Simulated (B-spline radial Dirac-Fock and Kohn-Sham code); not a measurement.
**Elastic scattering of 1.09 keV electrons by neutral dubnium**

Model: relativistic (Dirac) partial waves in the static field of the Dirac-Fock atom with Furness-McCarthy exchange, without polarisation or absorption potentials. Program: an atomic code on a B-spline grid.

The run's input, task.json:

```json
{"items": [{
  "Z": 105,
  "q": 0,
  "cfg": [[1, 0, 2], [2, 0, 2], [2, 1, 6], [3, 0, 2], [3, 1, 6], [3, 2, 10], [4, 0, 2], [4, 1, 6], [4, 2, 10], [4, 3, 14], [5, 0, 2], [5, 1, 6], [5, 2, 10], [5, 3, 14], [6, 0, 2], [6, 1, 6], [6, 2, 3], [7, 0, 2]],
  "A": 268,
  "rrms": 5.9599,
  "do": "elastic",
  "energies": [[1090.0, 0]],
  "theta": [0, 0.5, 1, 2, 4, 8, 12, 16, 24, 32, 45, 60, 75, 90, 105, 120, 135, 150, 165, 180]
}]}
```

Command: `python xray2_run.py task.json out`

```
θ (°)  dσ/dΩ (a₀²/sr)  Sherman function
    0             222             0.000
  0.5             220             0.000
    1             213             0.000
    2             188             0.000
    4             120             0.001
    8            34.8             0.003
   12            11.7             0.006
   16            5.07             0.004
   24            1.59            -0.031
   32           0.664            -0.065
   45           0.423             0.114
   60           0.194             0.183
   75          0.0676            -0.444
   90           0.305             0.025
  105          0.0728             0.252
  120           0.129            -0.317
  135           0.331            -0.138
  150          0.0130            -0.374
  165           0.476             0.013
  180            1.14             0.000
```

The total elastic cross section is 11.6 a₀², the first transport cross section 2.64 a₀² and the second, weighted with (3/2) sin²θ, 2.82 a₀². The mean deflection is ⟨1 − cos θ⟩ = 0.228, and 10 % of the collisions scatter beyond 90°.

On this grid of angles the cross section has minima near 75°, 105°, 150°, from interference among the few low partial waves with large phase shifts.

Phase shifts modulo π (rad) for κ = −1 to −5: 0.045, 0.739, -1.449, -0.538, 0.528.

Values without a named source are computed, but for edge energies of neutral atoms, which are taken from tables.
